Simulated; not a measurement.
Compare A (`N#CC1=CCCCC1`) with its isomer B (`NCc1ccccc1`).

Calculated with an electronic-structure code (gas phase, PBE0-D4/def2-TZVP geometries, no zero-point term in ΔE). CCSD(T)/CBS adds triple-zeta CCSD(T) − MP2 to the extrapolated MP2 energy (def2 sets, frozen cores). Functionals use def2-TZVPP. B3LYP here is the variant with VWN-RPA as its local correlation; programs differ in this. One conformer a species, not always the lowest.

A:

```xyz
17

N     2.534    1.404   -2.544
C     1.733    1.013   -1.813
C     0.777    0.504   -0.885
C    -0.504    0.873   -0.985
C    -1.560    0.419   -0.036
C    -0.981   -0.232    1.212
C     0.147   -1.185    0.848
C     1.287   -0.442    0.169
H    -0.797    1.537   -1.792
H    -2.224   -0.280   -0.562
H    -2.193    1.273    0.229
H    -1.768   -0.754    1.761
H    -0.594    0.546    1.879
H     0.520   -1.701    1.736
H    -0.236   -1.956    0.171
H     1.988   -1.145   -0.291
H     1.871    0.125    0.904
```

B:

Z-matrix (Å, degrees):
```
C
C 1 1.506
N 1 1.459 2 114.9
H 1 1.094 2 109.7 3 121.6
H 1 1.094 2 109.6 3 -121.6
C 2 1.392 1 120.7 3 -87.9
C 2 1.392 1 120.8 3 89.3
H 3 1.014 1 109.7 2 -58.0
H 3 1.014 1 109.7 2 58.2
C 6 1.386 2 120.9 1 176.7
H 6 1.086 2 119.3 1 -3.6
C 7 1.387 2 120.9 1 -176.7
H 7 1.086 2 119.3 1 3.6
C 10 1.387 6 120.1 2 0.2
H 10 1.084 6 119.9 2 179.8
H 12 1.084 7 119.9 2 -179.8
H 14 1.084 10 120.2 6 179.8
```

(1) Which isomer does CCSD(T)/CBS put lower? Give the gap. (Best estimate.)

(2) Give E(B) − E(A) in kJ/mol with B3LYP, PBE0-D4, CCSD(T)/def2-TZVPP, PBE-D4, r2SCAN-D4, LDA (SPW92), CCSD(T)/def2-SVP. (Estimate.)

Largest T1 diagnostic: 0.012.

Results:

(1) The calculation gave: B, by 37.1 kJ/mol.

(2) The calculation gave: B3LYP -53.3, PBE0-D4 -56.5, CCSD(T)/def2-TZVPP -26.7, PBE-D4 -57.3, r2SCAN-D4 -56.9, LDA (SPW92) -74.1, CCSD(T)/def2-SVP -8.2. None reverses the order clearly.

Leaving LDA and LC-ωPBE aside and taking each functional with its dispersion term where it has one, the values, not all of them listed here, spread over 22.9 kJ/mol, from PBE-D4 to ωB97X-V. LDA lies −18.3 kJ/mol from PBE without D4. At CCSD(T), def2-SVP lies +28.9 kJ/mol from the extrapolated value and def2-TZVPP +10.4 kJ/mol.

Wall times of runs on species here (17 atoms): PBE0-D4/def2-TZVPP single point (2 runs), 1.8 to 4.2 s each; r2SCAN-D4/def2-TZVPP single point (2 runs), 2.9 to 5.5 s each; PBE-D4/def2-TZVPP single point (2 runs), 2.1 to 8 s each; wB97X-V/def2-TZVPP single point (2 runs), 3.3 to 7 s each; CCSD(T)/def2-TZVPP single point (2 runs), 22 to 23 s each; PBE0-D4/def2-TZVP relaxation (2 runs), 13 to 33 s each. They ran on one NVIDIA H100 GPU, with 2 threads of AMD EPYC 7R13. The hosts and some GPUs were shared, and the program was a development build.
